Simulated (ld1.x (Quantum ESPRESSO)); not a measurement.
**Lr (Z = 103) PAW: all-electron and pseudo phase curves**

lawrencium (Lr), PAW, made with ld1.x (Quantum ESPRESSO) 7.5 (LDA (PZ), scalar-relativistic). Core [Xe] 4f14 5d10, reference 5f14 6s2 6p6 6d0 7s2 7p1. Waves: 6s (bound): rcut 1.90, rcutus 2.35 bohr; 7s (bound): rcut 1.90, rcutus 2.35 bohr; 6p (bound): rcut 1.95, rcutus 2.20 bohr; 7p (bound): rcut 1.95, rcutus 2.20 bohr; 6d (bound, empty): rcut 3.25, rcutus 3.50 bohr; 6d channel at 0.55 Ry: rcut 3.25, rcutus 3.50 bohr; 5f (bound): rcut 0.80, rcutus 0.85 bohr; 5f channel at 0.05 Ry: rcut 0.80, rcutus 0.85 bohr. Local part: all-electron potential smoothed inside 3.25 bohr (lloc = -1). Core correction: Bessel-smoothed model core inside 0.40 bohr. Augmentation charge: PSQ, inside the norm-conserving radii.

The phase is arctan(r·u′/u) with u = r·R(r), unwrapped; energies in Ry, scanned from -7 to 5 Ry. A pole is an energy at which the radial function vanishes at the test radius. The pseudo phase is shifted by a multiple of π to meet the all-electron one at the reference energy, and phase errors are pseudo minus all-electron; the curves can meet again beyond the range given. Levels narrower than the energy grid can be missing from the lists of poles. n/a: not evaluated, since a narrow level or a reset projector energy made the automatic matching unsafe.

```json
{"channel": "s", "radius (bohr)": "3.80", "reference energy (Ry)": "-0.50", "poles, all-electron": "0.09, 4.17", "poles, pseudo": "0.09, 4.00", "unbroken range about the reference energy with phases within 0.05 rad": "n/a", "phase error 1 Ry above the reference energy (rad)": "n/a"}
{"channel": "p", "radius (bohr)": "3.80", "reference energy (Ry)": "-0.15", "poles, all-electron": "-2.38, 1.25", "poles, pseudo": "-2.38, 1.25", "unbroken range about the reference energy with phases within 0.05 rad": "below 3.0", "phase error 1 Ry above the reference energy (rad)": "+0.000"}
{"channel": "d", "radius (bohr)": "3.80", "reference energy (Ry)": "-0.24", "poles, all-electron": "0.03, 3.06", "poles, pseudo": "0.03, 2.77", "unbroken range about the reference energy with phases within 0.05 rad": "below 1.3", "phase error 1 Ry above the reference energy (rad)": "-0.000"}
{"channel": "f", "radius (bohr)": "3.80", "reference energy (Ry)": "-1.06", "poles, all-electron": "2.01", "poles, pseudo": "2.04", "unbroken range about the reference energy with phases within 0.05 rad": "n/a", "phase error 1 Ry above the reference energy (rad)": "n/a"}
```

Phases in the d channel:

| E (Ry) | all-electron | pseudo |
| --- | --- | --- |
| -7.00 | 1.470 | 1.470 |
| -6.48 | 1.466 | 1.466 |
| -5.96 | 1.462 | 1.461 |
| -5.44 | 1.456 | 1.456 |
| -4.92 | 1.450 | 1.450 |
| -4.40 | 1.443 | 1.443 |
| -3.88 | 1.434 | 1.434 |
| -3.36 | 1.424 | 1.423 |
| -2.84 | 1.410 | 1.409 |
| -2.32 | 1.391 | 1.390 |
| -1.80 | 1.363 | 1.362 |
| -1.28 | 1.314 | 1.313 |
| -0.76 | 1.183 | 1.183 |
| -0.24 | -0.923 | -0.923 |
| 0.28 | -1.717 | -1.717 |
| 0.80 | -1.983 | -1.984 |
| 1.32 | -3.260 | -3.320 |
| 1.84 | -4.411 | -4.443 |
| 2.36 | -4.607 | -4.637 |
| 2.88 | -4.691 | -4.730 |
| 3.40 | -4.749 | -4.817 |
| 3.92 | -4.808 | -4.976 |
| 4.44 | -4.897 | -5.991 |
| 4.96 | -5.156 | -7.512 |

Time and hardware: the run behind this took 1.4 s on one thread (processor not recorded).
